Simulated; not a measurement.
Values are calculated unless marked as measured or tabulated.
Species: Co. Configuration: [Ar] 3d6.75 4s2 4d0.25 (fractional occupations, a model configuration). Level of theory: scalar-relativistic Kohn-Sham, LDA (Slater exchange, Perdew-Wang correlation), spin-polarised, spherical densities, point nucleus; open shells are filled with parallel spins first (a radial shooting solver on a logarithmic mesh with Libxc functionals).

Radial electron density D(r) = 4 pi r^2 rho(r):

r (bohr),D(r) (e/bohr),spin D(r)
0.01174,12.95,-0.00000473
0.01643,19.47,-0.0000345
0.02281,26.37,-0.000127
0.03192,31.62,-0.000372
0.04467,32.23,-0.000783
0.06251,28.29,-0.000390
0.08678,25.62,0.00674
0.1214,30.16,0.0466
0.1699,36.49,0.198
0.2378,31.15,0.628
0.3327,17.96,1.50
0.4619,15.00,2.61
0.6464,18.42,3.21
0.9045,13.89,2.65
1.266,6.135,1.52
1.757,2.453,0.631
2.459,1.247,0.157
3.44,0.5375,0.00157
4.814,0.1226,-0.00989
6.737,0.01146,-0.00102
9.352,0.002218,0.00184
13.09,0.005935,0.00593
18.31,0.01346,0.0135
25.63,0.01224,0.0122
35.57,0.002364,0.00236

D(r) has 4 maxima, at r = 0.0393, 0.178, 0.657, 21.3 bohr, and minima at 0.0854, 0.420, 9.06 bohr, inside which lie 2.11, 10.75, 26.75 electrons.

Run time: the calculation behind this needed 0.21 s (wall time) on one thread (processor not recorded).
